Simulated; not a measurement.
Basis-set extrapolation for C$_{6}$H$_{6}$F$_{6}$O$_{3}$, SMILES `CC(O)C(=O)OC(C(F)(F)F)C(F)(F)F` (PBE0-D4/def2-TZVP geometry, frozen core). Multiplicity 1, RHF reference.

```
                       def2-TZVPP    def2-QZVPP
                 HF  -1052.409486  -1052.454743
    MP2 correlation     -3.144543     -3.409145
CCSD(T) correlation     -3.290707       not run
```

Energies in hartree. Use E(X) = E(∞) + A·exp(−7.88·√X) for Hartree–Fock and E(X) = E(∞) + B·X^(−2.97) for correlation, with X = 3 and 4, and add CCSD(T) minus MP2 of the smaller set to the MP2 limit.

Task: What is the CCSD(T) energy at the basis-set limit?

Result: HF limit: -1052.454743 + (-0.045257) × 0.13774 = -1052.46098. MP2 limit: -3.409145 + (-0.264602) × 0.74074 = -3.60515. Higher-order term: -3.290707 − (-3.144543) = -0.14616. Total: -1056.21229 hartree, 1344.5 kJ/mol below CCSD(T)/def2-TZVPP.

Wall-clock times of runs on this molecule (21 atoms): PBE0-D4/def2-TZVPP single point, 3.4 s; CCSD(T)/def2-TZVPP single point, 91 s. They ran on one NVIDIA H100 GPU, with 11 threads (processor not recorded). The program was a development build.
